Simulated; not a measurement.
Nudged elastic band run: CH₇ClSn

input.yaml

```yaml
crystal:
  periodic: [false, false, false]
  atoms:
    - { symbol: Sn, position_ang: [-0.124193, -0.134105, 0.238713] }
    - { symbol: C, position_ang: [-0.355516, -0.213079, 2.38833] }
    - { symbol: H, position_ang: [-1.427416, -0.288064, 2.652626] }
    - { symbol: H, position_ang: [0.183176, -1.091219, 2.792071] }
    - { symbol: H, position_ang: [0.071112, 0.712796, 2.817383] }
    - { symbol: H, position_ang: [1.526726, 0.315383, -0.118655] }
    - { symbol: H, position_ang: [-1.14676, 1.059509, -0.474544] }
    - { symbol: H, position_ang: [-0.404681, -1.672129, -0.5008] }
    - { symbol: Cl, position_ang: [1.911632, 2.826926, 1.686382] }
    - { symbol: H, position_ang: [1.96112, 1.791584, 0.886594] }
basis:
  gaussian: { orbitals: def2-SVP }
hamiltonian:
  xc: pbe
  dispersion: d4
neb:
  order_check: false
  images: 9
  f_tol: 0.05
  max_iterations: 60
  final_atoms:
    - { symbol: Sn, position_ang: [0.57469776, 0.43870737, -0.68229053] }
    - { symbol: C, position_ang: [-0.25670629, 0.10538975, 3.07315217] }
    - { symbol: H, position_ang: [-1.17033908, 0.22029197, 2.45880457] }
    - { symbol: H, position_ang: [0.104565, -0.93796077, 3.00509349] }
    - { symbol: H, position_ang: [-0.49616126, 0.3432559, 4.12689868] }
    - { symbol: H, position_ang: [0.99753867, 0.47862122, -2.35383115] }
    - { symbol: H, position_ang: [-1.00129991, 1.07021763, -0.39272141] }
    - { symbol: H, position_ang: [0.81660714, -1.11613228, 0.01673583] }
    - { symbol: Cl, position_ang: [2.09740785, 1.91050559, 0.40791594] }
    - { symbol: H, position_ang: [0.52889012, 0.79470561, 2.70834241] }
  initial_path:
    images:
      - { positions_ang: [[-0.124193, -0.134105, 0.238713], [-0.355516, -0.213079, 2.38833], [-1.427416, -0.288064, 2.652626], [0.183176, -1.091219, 2.792071], [0.071112, 0.712796, 2.817383], [1.526726, 0.315383, -0.118655], [-1.14676, 1.059509, -0.474544], [-0.404681, -1.672129, -0.5008], [1.911632, 2.826926, 1.686382], [1.96112, 1.791584, 0.886594]] }
      - { positions_ang: [[-0.07873999, -0.10478283, 0.18753812], [-0.30324533, -0.174196, 2.40563425], [-1.36499203, -0.29964297, 2.67442592], [0.27694632, -1.01775017, 2.81301212], [0.0755076, 0.77023352, 2.82872647], [1.57824008, 0.26069343, -0.18792138], [-1.0551338, 1.13324697, -0.50830954], [-0.45324953, -1.61988727, -0.53576595], [1.81357596, 2.69434559, 1.5433708], [1.70629072, 1.66534172, 1.1473892]] }
      - { positions_ang: [[-0.03328698, -0.07546066, 0.13636325], [-0.25097466, -0.135313, 2.4229385], [-1.30256805, -0.31122195, 2.69622583], [0.37071664, -0.94428133, 2.83395324], [0.07990321, 0.82767104, 2.84006994], [1.62975415, 0.20600386, -0.25718777], [-0.9635076, 1.20698495, -0.54207508], [-0.50181806, -1.56764554, -0.57073191], [1.71551992, 2.56176518, 1.4003596], [1.45146143, 1.53909945, 1.4081844]] }
      - { positions_ang: [[0.01216604, -0.04613849, 0.08518837], [-0.19870399, -0.09643, 2.44024274], [-1.24014408, -0.32280092, 2.71802575], [0.46448696, -0.8708125, 2.85489435], [0.08429881, 0.88510856, 2.85141341], [1.68126823, 0.1513143, -0.32645415], [-0.8718814, 1.28072292, -0.57584062], [-0.55038659, -1.51540381, -0.60569786], [1.61746388, 2.42918476, 1.2573484], [1.19663215, 1.41285717, 1.6689796]] }
      - { positions_ang: [[0.05761905, -0.01681632, 0.03401349], [-0.14643332, -0.057547, 2.45754699], [-1.17772011, -0.3343799, 2.73982567], [0.55825728, -0.79734367, 2.87583547], [0.08869442, 0.94254608, 2.86275688], [1.7327823, 0.09662473, -0.39572054], [-0.7802552, 1.3544609, -0.60960615], [-0.59895511, -1.46316207, -0.64066381], [1.51940784, 2.29660435, 1.1143372], [0.94180286, 1.2866149, 1.9297748]] }
      - { positions_ang: [[0.10307206, 0.01250585, -0.01716138], [-0.09416265, -0.018664, 2.47485124], [-1.11529614, -0.34595887, 2.76162559], [0.6520276, -0.72387483, 2.89677659], [0.09309002, 0.9999836, 2.87410035], [1.78429638, 0.04193516, -0.46498692], [-0.688629, 1.42819887, -0.64337169], [-0.64752364, -1.41092034, -0.67562976], [1.42135179, 2.16402394, 0.97132599], [0.68697358, 1.16037262, 2.19057]] }
      - { positions_ang: [[0.1973972, 0.09774616, -0.15018721], [-0.12667138, 0.00614675, 2.59451142], [-1.12630473, -0.2327087, 2.70106138], [0.54253508, -0.76669202, 2.91843997], [-0.02476023, 0.86863806, 3.12466001], [1.62694484, 0.12927237, -0.84275577], [-0.75116318, 1.35660262, -0.59324164], [-0.35469749, -1.35196273, -0.53715664], [1.556563, 2.11332027, 0.85864398], [0.65535689, 1.08723922, 2.29412449]] }
      - { positions_ang: [[0.29172234, 0.18298646, -0.28321304], [-0.15918011, 0.0309575, 2.71417161], [-1.13731331, -0.11945853, 2.64049718], [0.43304256, -0.80950921, 2.94010335], [-0.14261049, 0.73729252, 3.37521968], [1.46959329, 0.21660958, -1.22052461], [-0.81369737, 1.28500637, -0.54311158], [-0.06187133, -1.29300512, -0.39868353], [1.69177421, 2.0626166, 0.74596197], [0.6237402, 1.01410582, 2.39767897]] }
      - { positions_ang: [[0.38604748, 0.26822677, -0.41623887], [-0.19168883, 0.05576825, 2.8338318], [-1.1483219, -0.00620837, 2.57993297], [0.32355004, -0.85232639, 2.96176673], [-0.26046075, 0.60594698, 3.62577935], [1.31224175, 0.3039468, -1.59829346], [-0.87623155, 1.21341013, -0.49298152], [0.23095483, -1.23404751, -0.26021041], [1.82698543, 2.01191293, 0.63327996], [0.59212351, 0.94097241, 2.50123345]] }
      - { positions_ang: [[0.48037262, 0.35346707, -0.5492647], [-0.22419756, 0.080579, 2.95349198], [-1.15933049, 0.1070418, 2.51936877], [0.21405752, -0.89514358, 2.98343011], [-0.378311, 0.47460144, 3.87633901], [1.15489021, 0.39128401, -1.9760623], [-0.93876573, 1.14181388, -0.44285147], [0.52378098, -1.17508989, -0.12173729], [1.96219664, 1.96120926, 0.52059795], [0.56050681, 0.86783901, 2.60478793]] }
      - { positions_ang: [[0.57469776, 0.43870737, -0.68229053], [-0.25670629, 0.10538975, 3.07315217], [-1.17033908, 0.22029197, 2.45880457], [0.104565, -0.93796077, 3.00509349], [-0.49616126, 0.3432559, 4.12689868], [0.99753867, 0.47862122, -2.35383115], [-1.00129991, 1.07021763, -0.39272141], [0.81660714, -1.11613228, 0.01673583], [2.09740785, 1.91050559, 0.40791594], [0.52889012, 0.79470561, 2.70834241]] }
```

Command:

```bash
$ dft run input.yaml --threads 2 --pin off --max-ram 3072MiB --backend cpu --events-out ev --progress --plain --runs-dir out
```

Output, in part (warnings, iteration lines, the closing report on the highest movable image, with atoms numbered from 0):

```
NEB end point (image 0): max|allowed force component| = 1.330e-2 eV/Å (the criterion of neb.relax_end_points is 1.000e-2)
NEB end point (image 10): max|allowed force component| = 1.699e-2 eV/Å (the criterion of neb.relax_end_points is 1.000e-2)
NEB iter   1: max|band force component| = 1.487e1 eV/Å  barrier→ = 3.4908 eV  barrier← = 4.6087 eV  Δτ_max = 0.2000 Å  (278 SCF iters)
NEB iter   2: max|band force component| = 4.951e0 eV/Å  barrier→ = 1.6865 eV  barrier← = 2.8045 eV  Δτ_max = 0.2000 Å  (274 SCF iters)
NEB iter   3: max|band force component| = 2.159e0 eV/Å  barrier→ = 1.1523 eV  barrier← = 2.2703 eV  Δτ_max = 0.2000 Å  (243 SCF iters)
NEB iter   4: max|band force component| = 2.596e0 eV/Å  barrier→ = 1.0678 eV  barrier← = 2.1858 eV  Δτ_max = 0.1013 Å  (244 SCF iters)
NEB iter   5: max|band force component| = 9.232e-1 eV/Å  barrier→ = 1.0990 eV  barrier← = 2.2170 eV  Δτ_max = 0.2000 Å  (238 SCF iters)
NEB iter   6: max|band force component| = 6.150e-1 eV/Å  barrier→ = 1.2666 eV  barrier← = 2.3846 eV  Δτ_max = 0.1982 Å  (237 SCF iters)
NEB iter   7: max|band force component| = 1.440e0 eV/Å  barrier→ = 1.2600 eV  barrier← = 2.3779 eV  Δτ_max = 0.1020 Å  (243 SCF iters)
NEB iter   8: max|band force component| = 1.101e0 eV/Å  barrier→ = 0.9434 eV  barrier← = 2.0614 eV  Δτ_max = 0.1012 Å  (237 SCF iters)
NEB iter   9: max|band force component| = 5.022e-1 eV/Å  barrier→ = 0.8224 eV  barrier← = 1.9404 eV  Δτ_max = 0.1009 Å  (238 SCF iters)
NEB iter  10: max|band force component| = 6.492e-1 eV/Å  barrier→ = 0.8577 eV  barrier← = 1.9757 eV  CI = image 4  Δτ_max = 0.1006 Å  (237 SCF iters)
NEB iter  11: max|band force component| = 4.877e-1 eV/Å  barrier→ = 0.8793 eV  barrier← = 1.9973 eV  CI = image 4  Δτ_max = 0.2000 Å  (235 SCF iters)
NEB iter  12: max|band force component| = 5.135e-1 eV/Å  barrier→ = 1.0971 eV  barrier← = 2.2151 eV  CI = image 4  Δτ_max = 0.0999 Å  (241 SCF iters)
NEB iter  13: max|band force component| = 4.277e-1 eV/Å  barrier→ = 1.1253 eV  barrier← = 2.2432 eV  CI = image 4  Δτ_max = 0.0990 Å  (232 SCF iters)
NEB iter  14: max|band force component| = 2.426e-1 eV/Å  barrier→ = 1.1127 eV  barrier← = 2.2306 eV  CI = image 4  Δτ_max = 0.0994 Å  (243 SCF iters)
NEB iter  15: max|band force component| = 1.588e-1 eV/Å  barrier→ = 1.1030 eV  barrier← = 2.2210 eV  CI = image 4  Δτ_max = 0.0798 Å  (244 SCF iters)
NEB iter  16: max|band force component| = 9.423e-2 eV/Å  barrier→ = 1.1006 eV  barrier← = 2.2185 eV  CI = image 4  Δτ_max = 0.0251 Å  (246 SCF iters)
NEB iter  17: max|band force component| = 6.085e-2 eV/Å  barrier→ = 1.1000 eV  barrier← = 2.2179 eV  CI = image 4  Δτ_max = 0.0363 Å  (233 SCF iters)
NEB iter  18: max|band force component| = 5.752e-2 eV/Å  barrier→ = 1.0998 eV  barrier← = 2.2178 eV  CI = image 4  Δτ_max = 0.0177 Å  (230 SCF iters)
NEB iter  19: max|band force component| = 3.424e-2 eV/Å  barrier→ = 1.0998 eV  barrier← = 2.2177 eV  CI = image 4  Δτ_max = 0.0000 Å  (434 SCF iters)
Total energy: -19491.57684995 eV, -716.3022373702 hartree
Atom 0 at     0.221101     0.169741    -0.005813 Å, force    -0.000010     0.003812    -0.005795 eV/Å
Atom 1 at    -0.009547     0.062230     2.399378 Å, force     0.001105     0.014761     0.018380 eV/Å
Atom 2 at    -1.111370    -0.042590     2.376131 Å, force     0.000244    -0.001280     0.002294 eV/Å
Atom 3 at     0.479496    -0.926870     2.487674 Å, force     0.003338    -0.000809     0.001484 eV/Å
Atom 4 at     0.234773     0.619537     3.332607 Å, force    -0.003274    -0.007377    -0.003890 eV/Å
Atom 5 at     1.811234    -0.125482    -0.582873 Å, force    -0.004361    -0.002373    -0.001445 eV/Å
Atom 6 at    -0.818858     1.303928    -0.768208 Å, force     0.002138    -0.005287    -0.000718 eV/Å
Atom 7 at    -0.618168    -1.369993     0.015751 Å, force     0.002138     0.002274    -0.006531 eV/Å
Atom 8 at     1.381738     2.464528     1.222725 Å, force     0.004395     0.004334     0.000911 eV/Å
Atom 9 at     0.624799     1.152572     1.890728 Å, force    -0.005713    -0.008056    -0.004691 eV/Å
Dipole moment:    -0.332771    -0.609047     0.026516 e Å
```

It converged. A vibrational analysis at the climbing image gives one clearly imaginary mode, 947i cm⁻¹: a first-order saddle point. The orbitals stay closed-shell, which can raise the energy where a bond breaks towards radicals; this wasn't checked here.

Final band (atoms are numbered from 1 in the order of the input):

| image | path coordinate (Å) | energy (eV) | Sn1–C2 (Å) | Cl9–H10 (Å) | Sn1–Cl9 (Å) |
| --- | --- | --- | --- | --- | --- |
| 0 | 0.00 | 0.00 | 2.16 | 1.31 | 3.87 |
| 1 | 0.85 | 0.04 | 2.17 | 1.30 | 3.91 |
| 2 | 1.70 | 0.10 | 2.18 | 1.30 | 3.78 |
| 3 | 2.55 | 0.32 | 2.22 | 1.33 | 3.31 |
| 4 | 3.40 | 1.10 | 2.42 | 1.66 | 2.85 |
| 5 | 4.31 | -0.05 | 2.93 | 2.11 | 2.50 |
| 6 | 5.23 | -0.83 | 3.46 | 2.35 | 2.40 |
| 7 | 6.14 | -1.09 | 4.00 | 2.71 | 2.39 |
| 8 | 7.06 | -1.11 | 4.24 | 2.90 | 2.38 |
| 9 | 7.98 | -1.11 | 4.09 | 2.92 | 2.38 |
| 10 | 8.89 | -1.12 | 3.86 | 3.00 | 2.38 |

Time of the run: 4.4 min on 2 threads of Arm Neoverse V1 (shared host), peak memory 0.13 GiB.
